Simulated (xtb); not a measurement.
xtb was given this input:
```
$ xtb mol.xyz --gfn 1 --chrg 1 --etemp 10000 --json

# file mol.xyz
4

O     -0.34180530     0.10102109    -1.68704513
C     -0.13121664     0.04098022    -0.58326032
S      0.27585043    -0.09473859     0.97470948
H     -0.89186473     0.46176743     1.40057134
```

**Question.** What does this run give for the partial charges in atom order, HOMO-LUMO gap, total energy (a free energy at this electronic temperature)?

**Answer.** 
The partial charges in atom order is O1 -0.11, C2 0.62, S3 0.15, H4 0.34 and the HOMO-LUMO gap is 4.67 eV. The total energy (a free energy at this electronic temperature) is -10.4896 Eh.
